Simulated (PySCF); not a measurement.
In(H)2(Me)(OH2) (CH₇InO), SMILES O.[CH3][InH2] (of its parts, which are bonded in the computed structure), neutral, multiplicity 1.

Geometry optimised at PBE-D3(BJ)/def2-SVP. The def2 effective core potentials stand for the cores of In; spin–orbit coupling is left out.

All values below come from PBE-D3(BJ)/def2-SVP in PySCF.

Frequencies are harmonic and unscaled.

**Question.** Estimate the vibrational spectrum. (The exact figures need the calculation; the answer reports its results.)

**Answer.** 
```tsv
mode	ν (cm⁻¹)	IR (km/mol)	Raman (Å⁴/amu)	depolarisation	moving atoms (share of kinetic energy)
1	26	0.2	0.1	0.75	H 97 %
2	90	5.0	2.9	0.74	C 34 %, O 31 %, H 24 %, In 11 %
3	109	49.5	1.9	0.75	H 95 %
4	222	16.9	10.3	0.75	H 98 %
5	231	21.9	0.3	0.07	O 80 %, In 14 %
6	330	30.5	8.8	0.75	H 98 %
7	372	339.4	1.8	0.55	H 91 %
8	476	39.9	19.5	0.15	C 66 %, H 22 %, In 12 %
9	536	16.2	9.1	0.70	H 92 %
10	540	5.5	14.0	0.75	H 93 %
11	593	172.3	28.4	0.73	H 97 %
12	683	92.5	1.9	0.69	H 84 %, C 15 %
13	706	75.5	2.5	0.75	H 83 %, C 16 %
14	1131	0.3	12.1	0.12	H 82 %, C 18 %
15	1384	0.0	10.8	0.75	H 95 %
16	1384	1.4	9.3	0.74	H 95 %
17	1578	56.2	5.3	0.74	H 93 %
18	1653	376.1	88.0	0.75	H 99 %
19	1660	174.2	269.5	0.08	H 100 %
20	2980	10.9	149.6	0.00	H 97 %
21	3083	8.0	99.4	0.75	H 91 %, C 9 %
22	3096	7.4	97.1	0.75	H 90 %, C 10 %
23	3675	46.5	75.6	0.08	H 96 %
24	3771	80.8	32.0	0.75	H 93 %
```
